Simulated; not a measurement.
Reactions of CH8SSi2 (`[SiH3]C([SiH3])S`).

Gas-phase electronic energies from the program, PBE0-D4/def2-TZVP geometries. CBS: MP2 limit from def2 TZ/QZ plus the TZ coupled-cluster correction, frozen cores. This one scheme is used for every species, atoms too. Functionals use def2-TZVPP. No spin–orbit coupling; open shells (•) take unrestricted orbitals. Spin–orbit coupling would lower the free atoms: a little for C, S, Si. Bonds to Br, Mg are less sure, by a few kJ/mol each and by 10 to 20 or more in all where they break to atoms, as the def2 sets lack core-valence functions. Scalar relativity is left out up to krypton. Each species was taken in one conformer, which may not be the lowest.

```
                                                                         reaction  CCSD/CBS(def2) (kcal/mol)  PBE0-D4 (kcal/mol)  CCSD(T)/CBS(def2) (kcal/mol)
`[SiH3]C([SiH3])S` + `O[SiH](Br)O[SiH3]` → `[SiH3]O[SiH](Br)O[SiH3]` + `[SiH3]CS`                      -25.3               -22.2                         -24.2
                        `[SiH3]C([SiH3])S` + `CC#CC` → `CC#CC[SiH3]` + `[SiH3]CS`                        1.7                 1.8                           2.0
                                      `[SiH3]C([SiH3])S` → C• + 8 H• + S• + 2 Si•                      886.5               887.9                         896.5
    `[SiH3]C([SiH3])S` + `N[SiH2][SiH2]Cl` → `[SiH3]N[SiH2][SiH2]Cl` + `[SiH3]CS`                      -12.4               -11.1                         -11.9
                    `[SiH3]C([SiH3])S` + `COB(C)O` → `COB(C)O[SiH3]` + `[SiH3]CS`                      -21.0               -18.2                         -20.1
            `[SiH3]C([SiH3])S` + `BN[SiH2]Cl` → `BN([SiH3])[SiH2]Cl` + `[SiH3]CS`                       -9.3                -7.5                          -8.9
                  `[SiH3]C([SiH3])S` + `B[SiH2]N` → `B[SiH2]N[SiH3]` + `[SiH3]CS`                      -12.8               -11.1                         -12.1
                                       `[SiH3]C([SiH3])S` → `[SiH3]CS` + `[SiH2]`                       55.8                59.8                          57.4
                                            `[SiH3]C([SiH3])S` → `CS[SiH2][SiH3]`                      -14.4               -17.2                         -14.2
                 `[SiH3]C([SiH3])S` + `[OH][MgH]` → `[MgH][O][SiH3]` + `[SiH3]CS`                      -29.2               -26.4                         -28.2
```

Largest T1 diagnostic: 0.014, for `[SiH2]`.

Wall-clock times of runs on species here (3 to 15 atoms): PBE0-D4/def2-TZVPP single point (18 runs), 0.25 to 17 s each on 2 to 4 threads, plus one NVIDIA H100 GPU for 2 of the runs; PBE0-D4/def2-TZVP relaxation (18 runs), 1.3 s to 4.5 min each on 2 to 4 threads, plus one NVIDIA H100 GPU for 2 of the runs; CCSD(T)/def2-TZVPP single point (18 runs), 0.35 s to 10 min each on 2 to 4 threads, plus one NVIDIA H100 GPU for 2 of the runs; PBE0-D4/def2-TZVP vibrational analysis (14 runs), 0.9 s to 4 min each on 2 to 4 threads. They ran on various AMD EPYC, Arm Neoverse and Intel Xeon processors (where recorded). Some hosts and some GPUs were shared, and the program was a development build.
